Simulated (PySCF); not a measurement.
## A survey of ¹⁹F NMR shifts

PySCF 2.14.0 with density-fitted response routines calculation with shieldings: GIAO PBE0/pcSseg-1 and structure optimised with GFN2-xTB; one conformer, averaged over atoms made equivalent by symmetry, fast rotation or ring inversion, gas phase, relativity neglected.

Shieldings were converted by a linear fit to measured shifts: ¹⁹F: δ = 146.13 − 0.903σ +14.6 on sp3 carbon (rms 6.0 ppm, 223 shifts, 7.0 ppm with the 5 outliers that the fit left out vs CFCl3, solution or neat liquid). Occasional misses reach two or three times the rms, and more in compound classes unlike the fitted ones.

(1) Give the ¹⁹F shifts of `FC(F)=C(F)P1C=C1C(F)(F)F`, `N#C[Si@@H]1NC[C@H](CF)N1`.

(2) Match the shifts 54.3, -75.0, -131.1, -150.2, -230.6 ppm to `Fc1cccc2nn[nH]c12`, `C[SiH](C)n1ncc(F)n1`, `C[C@@H]1C[C@]12COC[C@@H](F)[SiH2]2`, `C/C(=C(\[SiH3])C(=O)F)C(C)C`, `O=S(=O)(Cl)C(F)(F)F`.

Answers

(1) 
| compound | environment | δ (ppm) |
| --- | --- | --- |
| [F:1][C:2]([F:3])=[C:4]([F:5])[P:6]1[CH:7]=[C:8]1[C:9]([F:10])([F:11])[F:12] | F10/11/12: fluorine of a CF3 group (×3) | -60.4 |
| [F:1][C:2]([F:3])=[C:4]([F:5])[P:6]1[CH:7]=[C:8]1[C:9]([F:10])([F:11])[F:12] | F1: vinylic fluorine | -80.4 |
| [F:1][C:2]([F:3])=[C:4]([F:5])[P:6]1[CH:7]=[C:8]1[C:9]([F:10])([F:11])[F:12] | F3: vinylic fluorine | -120.7 |
| [F:1][C:2]([F:3])=[C:4]([F:5])[P:6]1[CH:7]=[C:8]1[C:9]([F:10])([F:11])[F:12] | F5: vinylic fluorine | -184.1 |
| N#C[Si@@H]1NC[C@H](CF)N1 | fluorine on an sp3 carbon | -225.4 |

(2) 54.3: C/C(=C(\[SiH3])C(=O)F)C(C)C (fluorine bonded to C); -75.0: O=S(=O)(Cl)C(F)(F)F (fluorine of an SCF3 group); -131.1: Fc1cccc2nn[nH]c12 (aryl fluorine); -150.2: C[SiH](C)n1ncc(F)n1 (aryl fluorine); -230.6: C[C@@H]1C[C@]12COC[C@@H](F)[SiH2]2 (fluorine on an sp3 carbon).

Run times: 7 timed runs behind this (PBE0/pcSseg-1 NMR shielding; inputs of 8 to 23 atoms) took 17 s to 3.5 min of wall time each (median 92 s), on one thread of Intel Xeon at 2.5 GHz (where recorded). Some hosts were shared with other jobs.
